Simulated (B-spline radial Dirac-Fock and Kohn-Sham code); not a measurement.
## U: non-radiative channels of the 4d3/2 vacancy

System: the free uranium atom, [Rn] 5f3 6d1 7s2.

These are calculated numbers from a B-spline atomic structure program; the model is a relativistic independent-particle model: LDA orbitals of the hole state, radiative multipoles to third order, Auger rates from the Coulomb interaction with a continuum orbital, Dirac-Fock energies. Kinetic energies are configuration averages from the vacuum level; the two-hole energies are estimated from single-hole states.

```csv
transition,kinetic energy (eV),width (meV),share (%)
N4-N6O1,38.42,774,12.4
N4-N7O1,49.12,57.9,0.9
N4-N6O2,106.0,681,10.9
N4-N7O2,116.4,109,1.7
N4-N6O3,161.5,828,13.3
N4-N7O3,172.3,53.3,0.9
N4-N6O4,264.2,810,13.0
N4-N6O5,272.5,846,13.6
N4-N7O4,274.7,873,14.0
N4-N7O5,283.3,37.0,0.6
N4-N6P1,326.8,150,2.4
N4-O1O4,329.4,77.4,1.2
N4-N6P2,349.2,112,1.8
N4-N6P3,359.2,123,2.0
N4-N6Q1,382.8,20.7,0.3
N4-O2O4,398.1,53.2,0.9
N4-O3O4,450.4,111,1.8
N4-O4O4,551.8,70.4,1.1
N4-O4O5,559.7,138,2.2
N4-O4O7,660.9,19.0,0.3
```

Coster-Kronig rates are the weakest part of this model and often come out 1.5 to 2.5 times too large. The listed channels hold 95 % of the non-radiative rate. Summed by principal shells, of 6.24 eV in all: NNO 82.1 %, NOO 9.3 %, NNP 7.3 %, NOP 0.9 %, NNQ 0.4 %.
